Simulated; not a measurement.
CH₆GeOSi (`[CH3][Ge][O][SiH3]`), 10 atoms. The species carries charge 0 and has multiplicity 1. Correlated methods include outer-core shells of Ge, which these sets cover unevenly. Scalar relativity is left out up to krypton. Hardware: A = 2 threads of a server CPU on a shared host; B = 2 threads of an AMD EPYC 7R13 on a shared host and a share of an NVIDIA H100 80 GB. Correlated methods freeze the cores. Open-shell runs search over several starts.

(1) How many basis functions does each run have, and how long does it take? UKS r2SCAN-D4/def2-TZVPP energy of the cation [A]; direct RPA on PBE orbitals/def2-TZVPP energy [A]; RKS r2SCAN0-D4/def2-TZVPP energy [A]; UHF-MP2/def2-QZVPP energy of the cation [B]; UKS ωB97X-V/def2-TZVPP energy of the cation [A]; UHF-CCSD(T)/def2-TZVPP energy of the cation [B]; UKS B3LYP-D4/def2-TZVPP energy of the cation [A]; RKS PBE0-D4/def2-QZVPP energy [B]; RKS BLYP-D4/def2-TZVPP energy [A]; RKS PBE0-D4/def2-TZVP frequencies [A]; RKS BHLYP-D4/def2-TZVPP energy [A]; RKS PBE-QIDH (frozen core)/def2-TZVPP energy [A]. (An estimate is asked.)

## Answers

(1) The program gave: Other jobs shared the machine, so times are rough.

```
                                level                       job  functions  wall time  peak host memory (GiB)
               RKS BLYP-D4/def2-TZVPP                energy [A]        236      4.7 s                    0.47
              RKS BHLYP-D4/def2-TZVPP                energy [A]        236        7 s                    0.66
            RKS r2SCAN0-D4/def2-TZVPP                energy [A]        236       10 s                    0.66
               RKS PBE0-D4/def2-QZVPP                energy [B]        453       10 s                    0.92
                   UHF-MP2/def2-QZVPP  energy of the cation [B]        453       11 s                    0.99
               UHF-CCSD(T)/def2-TZVPP  energy of the cation [B]        236       13 s                    0.85
RKS PBE-QIDH (frozen core)/def2-TZVPP                energy [A]        236       16 s                    0.61
direct RPA on PBE orbitals/def2-TZVPP                energy [A]        236       20 s                    0.59
              UKS B3LYP-D4/def2-TZVPP  energy of the cation [A]        236       26 s                    0.85
             UKS r2SCAN-D4/def2-TZVPP  energy of the cation [A]        236       30 s                    0.47
               UKS ωB97X-V/def2-TZVPP  energy of the cation [A]        236       46 s                     1.1
                RKS PBE0-D4/def2-TZVP           frequencies [A]        183    7.9 min                    0.52
```

B3LYP here is the variant with VWN-RPA as its local correlation; programs differ in this.
